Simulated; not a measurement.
Reactions of Br3FGe (`[F][Ge]([Br])([Br])[Br]`).

Computed with an electronic-structure code on PBE0-D4/def2-TZVP structures; ΔE is electronic, products minus reactants. CCSD(T)/CBS is the MP2 limit (def2-TZVPP, def2-QZVPP) plus CCSD(T) − MP2 in def2-TZVPP, frozen cores. This one scheme is used for every species, atoms too. For atomizations the MP2-based limit and the directly extrapolated one differ by several kJ/mol either way, and by 10 to 25 for some Ge, Se and Sn compounds, so smaller differences from it don't rank the levels. DFT in def2-TZVPP. No spin–orbit coupling; open shells (•) take unrestricted orbitals. Spin–orbit coupling would lower the free atoms: a little for F; clearly for Br, Ge. Bonds to Br, Ge are less sure, by a few kJ/mol each and by 10 to 20 or more in all where they break to atoms, as the def2 sets lack core-valence functions. Scalar relativity is left out up to krypton. Each species was taken in one conformer, which may not be the lowest.

```csv
reaction,r2SCAN-D4 (kJ/mol),CCSD/CBS(def2) (kJ/mol),ωB97X-V (kJ/mol),PBE0-D4 (kJ/mol),CCSD(T)/CBS(def2) (kJ/mol)
`[F][Ge]([Br])([Br])[Br]` → Br₂ + `[F][Ge][Br]`,292,279,289,286,281
`[F][Ge]([Br])([Br])[Br]` + `[CH3][Al]([CH3])[F]` → `[Br][GeH]([Br])[Br]` + `[CH3][Al]([F])[CH2]F`,176,171,168,166,173
`[F][Ge]([Br])([Br])[Br]` → `[Br][Ge][Br]` + `FBr`,422,418,422,414,416
`[F][Ge]([Br])([Br])[Br]` → 3 Br• + F• + Ge•,1418,1366,1393,1389,1410
`[F][Ge]([Br])([Br])[Br]` + `O=C[SiH2]F` → `[F][Ge]([F])([Br])[Br]` + `O=C[SiH2]Br`,48,54,49,50,53
`[F][Ge]([Br])([Br])[Br]` + H–F → `[F][Ge]([F])([Br])[Br]` + HBr,12,19,10,24,21
`[F][Ge]([Br])([Br])[Br]` + H₂ → `[Br][GeH]([Br])[Br]` + H–F,44,26,39,29,29
```

Largest T1 diagnostic: 0.014, for `O=C[SiH2]F`.

Wall times of runs on species here (2 to 10 atoms): PBE0-D4/def2-TZVPP single point (14 runs), 0.05 to 6 s each on 2 to 4 threads; CCSD(T)/def2-QZVPP single point (5 runs), 0.15 to 9 s each on 2 to 4 threads, plus one NVIDIA H100 GPU for one of the runs; PBE0-D4/def2-TZVP relaxation (14 runs), 0.15 to 46 s each on 2 to 4 threads; CCSD(T)/def2-TZVPP single point (14 runs), 0.1 s to 5.9 min each on 2 to 4 threads. They ran on various AMD EPYC and Arm Neoverse processors (where recorded). Some hosts and some GPUs were shared, and the program was a development build.
